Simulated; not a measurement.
The americium ion Am4+, configuration [Xe] 4f14 5d10 5f5 6p6 6d2 (not the ground configuration). Calculated with a radial shooting solver on a logarithmic mesh with Libxc functionals: scalar-relativistic Kohn-Sham, PBE, spin-unpolarised, spherical densities, finite nucleus; Fermi nuclear charge, rms radius 5.9048 fm.

X-ray form factor f0, the Fourier transform of the density (f0(0) = 91):

| sin(theta)/lambda (1/angstrom) | f0 (electrons) |
|---|---|
| 0.05 | 90.074 |
| 0.1 | 87.498 |
| 0.15 | 83.771 |
| 0.2 | 79.476 |
| 0.25 | 75.089 |
| 0.3 | 70.898 |
| 0.4 | 63.505 |
| 0.5 | 57.324 |
| 0.6 | 52.015 |
| 0.8 | 43.334 |
| 1 | 36.798 |
| 1.25 | 30.619 |
| 1.5 | 25.663 |
| 2 | 18.523 |

Cost: the calculation behind this took 0.19 s of wall time on one thread (processor not recorded).
